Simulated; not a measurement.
Ra29+, 59 electrons, occupied as [Kr] 4d10 4f13. Calculated with a radial shooting solver on a logarithmic mesh with Libxc functionals: scalar-relativistic Kohn-Sham, exchange-only LDA, spin-polarised, spherical densities, point nucleus; open shells are filled with parallel spins first (spin-orbit coupling, left out, can overturn this in heavy ions).

Unscreened Slater integrals over Kohn-Sham orbitals (cm^-1). They are taken over the spin-up orbitals. Empty in this configuration: 5s.

integral    value
F0(4f,4f)  545500
F2(4f,4f)  283780
F4(4f,4f)  183830
F6(4f,4f)  134050
F0(4f,4d)  532660
F2(4f,4d)  266130
F4(4f,4d)  172850
G1(4f,4d)  289860
G3(4f,4d)  193800
G5(4f,4d)  140540
F0(4f,4p)  540410
F2(4f,4p)  274010
G2(4f,4p)  228880
G4(4f,4p)  164210
F0(4f,5s)  360360
G3(4f,5s)   42906
F0(4d,4d)  527950
F2(4d,4d)  269660
F4(4d,4d)  182340
F0(4d,4p)  534780
F2(4d,4p)  275020
G1(4d,4p)  346100
G3(4d,4p)  219500
F0(4d,5s)  358960
G2(4d,5s)   43040
F0(4p,4p)  542960
F2(4p,4p)  283680
F0(4p,5s)  361050
G1(4p,5s)   35586
F0(5s,5s)  301410

Derived for the open shells (J is the average intra-shell exchange parameter used in DFT+U). 4f: F4/F2 = 0.648, F6/F2 = 0.472, J = (286 F2 + 195 F4 + 250 F6)/6435 = 23390 cm^-1.

Run time: the run behind this took 0.25 s on one thread (processor not recorded).
